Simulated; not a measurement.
Consider the redistribution: `[CH3][AlH][SiH](C)S` + `O=[CH][AlH][OH]` → `C[SiH](S)[AlH][OH]` + `[CH3][AlH][CH]=O`.

Computed with an electronic-structure code on PBE0-D4/def2-TZVP structures; ΔE is electronic, products minus reactants. CCSD(T)/CBS adds triple-zeta CCSD(T) − MP2 to the extrapolated MP2 energy (def2 sets, frozen cores). Functionals use def2-TZVPP. B3LYP here is the variant with VWN-RPA as its local correlation; programs differ in this. Each species was taken in one conformer, which may not be the lowest. Close contacts that the SMILES don't draw, and that count in the energies: Al···S 2.63 Å in `C[SiH](S)[AlH][OH]`.

CCSD(T)/CBS gives +0.05 eV.

**Question.** Another level gave +0.09 eV. Which?
A. B3LYP/def2-TZVPP
B. r2SCAN-D4/def2-TZVPP
C. HF/def2-TZVPP
D. CCSD(T)/def2-TZVPP

**Answer.** A. B3LYP 0.09, r2SCAN-D4 -0.03, HF/def2-TZVPP 0.23, CCSD(T)/def2-TZVPP 0.05 eV.

Largest T1 diagnostic among the species: 0.015.

In def2-TZVPP, CCSD(T) changes the Hartree–Fock value by −0.18 eV (the triples alone add −0.04 eV) and MP2 changes it by −0.19 eV. The D4 term adds −0.03 eV with B3LYP and −0.01 eV with PBE0; it sums over pairs of atoms, weighted by their polarisabilities, and B3LYP, whose exchange is more repulsive, gets the larger term.

CCSD(T)/CBS has its own doubt, a few kJ/mol and more with outer-core shells, so smaller differences from it don't rank the levels.

Wall times of runs on species here (7 to 14 atoms): PBE0-D4/def2-TZVPP single point (4 runs), 2.3 to 4.2 s each; CCSD(T)/def2-TZVPP single point (4 runs), 39 s to 13 min each. They ran on 2 to 4 threads of Arm Neoverse V1 or Arm Neoverse V2. The hosts were shared with other jobs. The program was a development build.
